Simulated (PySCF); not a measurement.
PySCF (NMR shieldings with GIAOs, density fitting), isolated neutral molecules in closed-shell states, PBE0-D3(BJ)/def2-SVP geometries kept fixed through all settings. Starting from B3LYP/pcSseg-1, one thing was changed at a time: the functional to PBE, the functional to WP04, the functional to HF, the functional to mPW1PW91.

Changes against B3LYP/pcSseg-1 in 5 molecules:

| molecule | changed to | HOMO energy (eV) | mean 1H shielding (ppm) | mean 13C shielding (ppm) |
| --- | --- | --- | --- | --- |
| C=C1CCCC1 | PBE | +0.91 | -0.26 | +0.9 |
| C=C1CCCC1 | WP04 | -1.30 | +0.30 | -6.8 |
| C=C1CCCC1 | HF | -2.62 | +0.43 | +15.8 |
| C=C1CCCC1 | mPW1PW91 | -0.24 | -0.08 | +5.2 |
| CC=C1CCC1 | PBE | +0.91 | -0.23 | +1.3 |
| CC=C1CCC1 | WP04 | -1.34 | +0.29 | -8.2 |
| CC=C1CCC1 | HF | -2.60 | +0.38 | +14.3 |
| CC=C1CCC1 | mPW1PW91 | -0.23 | -0.06 | +4.9 |
| F[C@H]1CC[SiH2][SiH2]1 | PBE | +0.98 | -0.33 | -0.8 |
| F[C@H]1CC[SiH2][SiH2]1 | WP04 | -1.35 | +0.45 | -8.0 |
| F[C@H]1CC[SiH2][SiH2]1 | HF | -2.87 | +0.54 | +19.8 |
| F[C@H]1CC[SiH2][SiH2]1 | mPW1PW91 | -0.25 | -0.08 | +5.6 |
| CC=C=C=CC | PBE | +0.77 | -0.22 | +2.2 |
| CC=C=C=CC | WP04 | -1.36 | +0.26 | -6.6 |
| CC=C=C=CC | HF | -2.22 | +0.31 | +12.5 |
| CC=C=C=CC | mPW1PW91 | -0.23 | -0.08 | +4.5 |
| C=CCC1=CC1 | PBE | +0.92 | -0.21 | +1.6 |
| C=CCC1=CC1 | WP04 | -1.35 | +0.33 | -5.8 |
| C=CCC1=CC1 | HF | -2.66 | +0.23 | +13.1 |
| C=CCC1=CC1 | mPW1PW91 | -0.24 | -0.11 | +4.6 |

For `C=CC(C)C=C` the B3LYP/pcSseg-1 run gave HOMO energy -7.08 eV, mean 1H shielding 27.56 ppm, mean 13C shielding 77.3 ppm. The changed runs lost their labels:

```
run  HOMO energy (eV)  mean 1H shielding (ppm)  mean 13C shielding (ppm)
  A             -9.64                    27.85                      90.7
  B             -8.32                    27.88                      71.8
  C             -7.33                    27.44                      82.2
  D             -6.21                    27.33                      79.2
```

Problem. Which run belongs to which change?

Solution. A: HF; B: WP04; C: mPW1PW91; D: PBE.

```json
{"run": "A", "change of HOMO energy (eV), here / mean of the others": "-2.56 / -2.59", "change of mean 1H shielding (ppm), here / mean of the others": "+0.29 / +0.38", "change of mean 13C shielding (ppm), here / mean of the others": "+13.4 / +15.1", "next best match": "WP04"}
{"run": "B", "change of HOMO energy (eV), here / mean of the others": "-1.24 / -1.34", "change of mean 1H shielding (ppm), here / mean of the others": "+0.32 / +0.33", "change of mean 13C shielding (ppm), here / mean of the others": "-5.5 / -7.1", "next best match": "mPW1PW91"}
{"run": "C", "change of HOMO energy (eV), here / mean of the others": "-0.25 / -0.24", "change of mean 1H shielding (ppm), here / mean of the others": "-0.12 / -0.08", "change of mean 13C shielding (ppm), here / mean of the others": "+4.9 / +5.0", "next best match": "PBE"}
{"run": "D", "change of HOMO energy (eV), here / mean of the others": "+0.87 / +0.90", "change of mean 1H shielding (ppm), here / mean of the others": "-0.23 / -0.25", "change of mean 13C shielding (ppm), here / mean of the others": "+1.9 / +1.0", "next best match": "mPW1PW91"}
```

Each run is given to the change whose mean effect on the other molecules lies nearest, every quantity measured in units of its scatter between molecules.

Problem. Would one quantity have been enough? Give each run to the change with the nearest mean effect on that quantity alone.

Solution. HOMO energy: 4 of 4 runs rightly; mean 13C shielding: 4 of 4 runs rightly; mean 1H shielding: 3 of 4 runs rightly.

Only sets that this rule tells apart clearly are shown.

Wall-clock times with 14 to 16 atoms in the input: HF/pcSseg-1 NMR shielding (6 runs), 3.9 to 9.3 s each; B3LYP/pcSseg-1 NMR shielding (6 runs), 8.2 to 18 s each; mPW1PW91/pcSseg-1 NMR shielding (5 runs), 8 to 17 s each; WP04/pcSseg-1 NMR shielding (6 runs), 11 to 17 s each; PBE/pcSseg-1 NMR shielding (6 runs), 14 to 27 s each. They ran on one thread of Intel Xeon Platinum 8488C (where recorded). This isn't a like-for-like benchmark. Some hosts were shared with other jobs, which can slow a run.
